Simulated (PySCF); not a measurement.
GeH4OSe. Atoms are numbered in the order given.

```xyz
7

Se     0.5722    -0.5250     0.7659
O      0.4942    -1.9343    -0.4439
H      1.2956    -1.8163    -0.9936
Ge    -0.6839     0.9767    -0.5902
H     -0.7993     2.3126     0.1925
H      0.0627     1.1991    -1.9327
H     -2.0851     0.3772    -0.8681
```

Geometry: PBE-D3(BJ)/def2-SVP. The structure was generated by enumeration, and PubChem lists no compound with its InChIKey, so it may never have been made. One conformer was computed; it need not be the lowest.

Level of theory: PBE/def2-TZVPD run with PySCF.

Mulliken values depend strongly on the basis, most of all with diffuse functions as here. ESP charges are fitted to the potential on shells at 1.4 to 2.0 van der Waals radii. Atomic charges (e):

| atom | IAO | ESP fit | meta-Löwdin | Mulliken |
|---|---|---|---|---|
| Se1 | 0.17 | ? | 0.16 | -0.04 |
| O2 | -0.66 | -0.39 | -0.62 | -0.49 |
| H3 | 0.36 | ? | 0.34 | 0.33 |
| Ge4 | 0.31 | ? | 0.23 | -0.01 |
| H5 | -0.06 | 0.03 | -0.03 | 0.07 |
| H6 | -0.07 | 0.00 | -0.04 | 0.07 |
| H7 | -0.06 | 0.03 | -0.03 | 0.08 |

Problem. Some entries are withheld; supply them. (Estimate from the structure and the level; the computed values follow.)

Solution. 
- Se1, ESP fit: -0.01
- H3, ESP fit: 0.34
- Ge4, ESP fit: 0.01
